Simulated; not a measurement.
Reactions of CH$_{9}$NSi$_{2}$ (`CN[SiH2][SiH3]`).

Isolated molecules relaxed with PBE0-D4/def2-TZVP; ΔE leaves out vibrations. CCSD(T)/CBS is the MP2 limit (def2-TZVPP, def2-QZVPP) plus CCSD(T) − MP2 in def2-TZVPP, frozen cores. This one scheme is used for every species. Double bonds are as drawn, so ΔE can hold a change between cis and trans. DFT in def2-TZVPP. For Ge outer-core shells are correlated without core-valence functions, which leaves a few kJ/mol of doubt a bond. Scalar relativity is left out up to krypton. One conformer a species, not always the lowest.

| reaction | PBE-D4 (kcal/mol) | ωB97M-V (kcal/mol) | HF/CBS(def2) (kcal/mol) |
| --- | --- | --- | --- |
| `CN[SiH2][SiH3]` + `[CH2]1[NH][AlH]1` → `[SiH3][SiH2][N]1[CH2][AlH]1` + CH₃NH₂ | -6.1 | -6.5 | -7.4 |
| `CN[SiH2][SiH3]` + `NN` → `NN[SiH3]` + `CN[SiH3]` | -6.1 | -11.5 | -14.5 |
| `CN[SiH2][SiH3]` + `NBO` → `NBO[SiH3]` + `CN[SiH3]` | -15.4 | -22.6 | -29.4 |
| `CN[SiH2][SiH3]` + `C=C[SiH2]O` → `C=C[SiH2]O[SiH3]` + `CN[SiH3]` | -19.2 | -26.5 | -33.8 |
| `CN[SiH2][SiH3]` + `C[S][Al]([Cl])[Cl]` → `CN[SiH]([SiH3])Cl` + `C[S][AlH][Cl]` | 9.1 | 9.3 | 11.2 |
| `CN[SiH2][SiH3]` + PH₃ → `[SiH3]P` + `CN[SiH3]` | -3.7 | -5.9 | -6.9 |
| `CN[SiH2][SiH3]` + `N=C=C(N)O` → `CN[SiH2][SiH2]N` + `N=C=CO` | -19.0 | -22.5 | -23.6 |
| `CN[SiH2][SiH3]` + `C=NC(=N)S` → `C=N[SiH2]NC` + `N=C([SiH3])S` | -10.3 | -16.2 | -18.5 |
| `CN[SiH2][SiH3]` + `N/C(Cl)=[CH]/[AlH2]` → `CN[SiH](N)[SiH3]` + `[AlH2]/[CH]=C/Cl` | -17.5 | -21.0 | -23.5 |
| `CN[SiH2][SiH3]` + `[OH][Ge]([F])([F])[F]` → `C[O][Ge]([F])([F])[F]` + `N[SiH2][SiH3]` | 4.2 | 3.4 | 1.7 |

Give the CCSD(T)/CBS values in the same order. (An estimate is asked.)

The program gave: -7.0, -10.1, -22.1, -26.2, 10.1, -5.5, -22.9, -16.3, -22.7, 3.5 kcal/mol.

Largest T1 diagnostic: 0.015, for `[CH2]1[NH][AlH]1`.

Wall-clock times of runs on species here (4 to 15 atoms): PBE-D4/def2-TZVPP single point (28 runs), 0.7 to 17 s each on 2 to 4 threads, plus one NVIDIA H100 GPU for 2 of the runs; PBE0-D4/def2-TZVP vibrational analysis (21 runs), 8.5 s to 6.6 min each on 2 to 4 threads. They ran on various AMD EPYC, Arm Neoverse and Intel Xeon processors (where recorded). Some hosts and some GPUs were shared, so the times are rough. The program was a development build.
